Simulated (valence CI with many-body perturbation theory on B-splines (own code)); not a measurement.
Results of a calculation; reference values are marked as such.
## Cn47+: what the settings do

Level of theory: relativistic CI+MBPT: five valence electrons over a frozen Dirac-Fock core [Kr] 4d10 4f14, a basis of 6 s, 6 p, 5 d, 3 f, 1 g functions for each j, with the one-electron correlation potential Σ1 (screened to all orders), the two-electron term Σ2, the three-electron term Σ3, Breit, model QED; selected single and double excitations, second order for the rest, scaled by the run's own slope (own B-spline code, finite nucleus).

The last digits are not significant, and no measured levels were compared; by estimate large intervals hold to a few tenths of a per cent, small ones and those within an open d or f shell to about a per cent. The list stops below the first excitations out of the core. The start configuration was taken from a lighter ion of the sequence.

The reference run has the lowest level (5s^2 5p1/2^2 5p3/2) J=3/2 and an ionisation energy of 1982.03 eV. Its largest variational space holds 9999 state functions.

Levels are named by their leading jj configuration (3d3/2^4 stands for four electrons in 3d with j = 3/2), which in mixed levels can hold well under half, so a name can repeat and another be missing.

Changed runs:
A. scale of Σ2 1 → 1.2
B. natural orbitals for correlation on → off
C. Breit term on → off
D. highest l in the core sums 6 → 2 (bad on purpose)

Excitation energies of the reference run in cm⁻¹, and shifts in cm⁻¹:

```
                     Level  Reference      A      B       C      D
(5s^2 5p1/2^2 5d3/2) J=3/2    1369900    -21    -56   +1569   -604
(5s^2 5p1/2^2 5d5/2) J=5/2    1781410   -994    -37   +6485  +2940
(5s^2 5p1/2 5p3/2^2) J=3/2    2120380  +1620   -237  +23317  -8712
(5s^2 5p1/2 5p3/2^2) J=5/2    2155400  +1425   -180  +23493  -7989
(5s^2 5p1/2 5p3/2^2) J=1/2    2205240  +1131    -13  +23162  -6833
    Ionisation energy (eV)    1982.03  +0.26  -0.09   +1.75  -2.19
```

Run times: 5 timed runs behind this needed 23 to 50 s of wall time each (median 48 s), on one thread of Intel Xeon 6975P-C (Granite Rapids). The hosts were shared with other jobs.
